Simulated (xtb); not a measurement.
CdI$_{2}$, charge +1, doublet, geometry from GFN2-xTB (such geometries of metal compounds can be far from the true shape) (a state made from the parent by changing its charge; the spin is typed, not shown lowest).

Input for xtb:
```
$ xtb mol.xyz --gfn 1 --chrg 1 --uhf 1 --json

# file mol.xyz
3

Cd    -0.02135930     0.00986032     0.01528230
I     -0.24305620     2.07466686    -1.70162621
I      0.26240047    -2.08359696     1.68778564
```

Give the total energy at the level GFN1-xTB (xtb 6.7.1).

-8.3219 Eh

What is the computed partial charges in atom order (GFN1-xTB)?

Cd1 0.64, I2 0.18, I3 0.18
